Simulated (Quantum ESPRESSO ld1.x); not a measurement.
Values are calculated unless marked as measured or tabulated.
Cm VII, configuration [Rn] 5f4. Code: ld1.x of Quantum ESPRESSO 7.5. Model: scalar-relativistic Kohn-Sham, LDA (Slater exchange, Perdew-Zunger correlation), spin-polarised, spherical densities, point nucleus; open shells are filled with parallel spins first.

Unscreened Slater integrals over Kohn-Sham orbitals (eV). They are taken over the spin-up orbitals. Empty in this configuration: 6d.

| integral | value |
|---|---|
| F0(5f,5f) | 23.081 |
| F2(5f,5f) | 11.775 |
| F4(5f,5f) | 7.7916 |
| F6(5f,5f) | 5.7578 |
| F0(5f,6p) | 18.304 |
| F2(5f,6p) | 8.1822 |
| G2(5f,6p) | 4.9042 |
| G4(5f,6p) | 3.7651 |
| F0(5f,6s) | 20.567 |
| G3(5f,6s) | 6.2644 |
| F0(5f,5d) | 26.069 |
| F2(5f,5d) | 12.838 |
| F4(5f,5d) | 8.4119 |
| G1(5f,5d) | 15.533 |
| G3(5f,5d) | 9.6718 |
| G5(5f,5d) | 6.9324 |
| F0(5f,6d) | 15.143 |
| F2(5f,6d) | 5.5507 |
| F4(5f,6d) | 3.0498 |
| G1(5f,6d) | 2.5707 |
| G3(5f,6d) | 2.1929 |
| G5(5f,6d) | 1.7401 |
| F0(6p,6p) | 16.167 |
| F2(6p,6p) | 8.9230 |
| F0(6p,6s) | 17.390 |
| G1(6p,6s) | 10.959 |
| F0(6p,5d) | 19.470 |
| F2(6p,5d) | 6.8612 |
| G1(6p,5d) | 2.0065 |
| G3(6p,5d) | 1.9592 |
| F0(6p,6d) | 14.004 |
| F2(6p,6d) | 7.2116 |
| G1(6p,6d) | 8.1705 |
| G3(6p,6d) | 5.2357 |
| F0(6s,6s) | 19.125 |
| F0(6s,5d) | 22.325 |
| G2(6s,5d) | 3.9216 |
| F0(6s,6d) | 14.655 |
| G2(6s,6d) | 4.4329 |
| F0(5d,5d) | 30.728 |
| F2(5d,5d) | 16.294 |
| F4(5d,5d) | 11.134 |
| F0(5d,6d) | 15.799 |
| F2(5d,6d) | 4.3092 |
| F4(5d,6d) | 2.0113 |
| G0(5d,6d) | 0.83178 |
| G2(5d,6d) | 1.1024 |
| G4(5d,6d) | 0.95904 |
| F0(6d,6d) | 12.676 |
| F2(6d,6d) | 6.9687 |
| F4(6d,6d) | 4.7901 |

Derived for the open shells (J is the average intra-shell exchange parameter used in DFT+U). 5f: F4/F2 = 0.662, F6/F2 = 0.489, J = (286 F2 + 195 F4 + 250 F6)/6435 = 0.9831 eV.

Time and hardware: the run behind this needed 2.3 s (wall time) on one thread (processor not recorded).
